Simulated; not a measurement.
Isolated molecules relaxed with PBE0-D4/def2-TZVP; ΔE leaves out vibrations. CCSD(T)/CBS is the MP2 limit (def2-TZVPP, def2-QZVPP) plus CCSD(T) − MP2 in def2-TZVPP, frozen cores. For Ga outer-core shells are correlated without core-valence functions, which leaves a few kJ/mol of doubt a bond. Scalar relativity is left out up to krypton. Each species was taken in one conformer, which may not be the lowest.

Consider the cleavage of the P–Zn bond: `[CH3][Zn][PH2]` + `[PH2][GaH2]` → `P[PH][GaH2]` + `[CH3][ZnH]`.

| species | CCSD(T)/CBS(def2) energy (Eh) |
| --- | --- |
| `[CH3][Zn][PH2]` | -2160.38077 |
| `[PH2][GaH2]` | -2267.26620 |
| `P[PH][GaH2]` | -2608.80809 |
| `[CH3][ZnH]` | -1818.81862 |

Task: Work out ΔE.

Result: ΔE = (-2608.80809) + (-1818.81862) − (-2160.38077) − (-2267.26620) = 0.02026 Eh = +12.7 kcal/mol.

Largest T1 diagnostic among the species: 0.014.

The D4 term adds −2.5 kcal/mol with B3LYP and −1.2 kcal/mol with PBE0; it sums over pairs of atoms, weighted by their polarisabilities, and B3LYP, whose exchange is more repulsive, gets the larger term. From r2SCAN to r2SCAN0 (25 % exact exchange), in def2-TZVPP and without D4, ΔE moves by +0.8 kcal/mol.

B3LYP here is the variant with VWN-RPA as its local correlation; programs differ in this.

Wall times of runs on species here (6 to 8 atoms): PBE0-D4/def2-TZVPP single point (4 runs), 1 to 4.5 s each; PBE0-D4/def2-TZVP vibrational analysis (4 runs), 20 s to 2.2 min each. They ran on 2 to 4 threads of various Arm Neoverse processors. The hosts were shared, and the program was a development build.
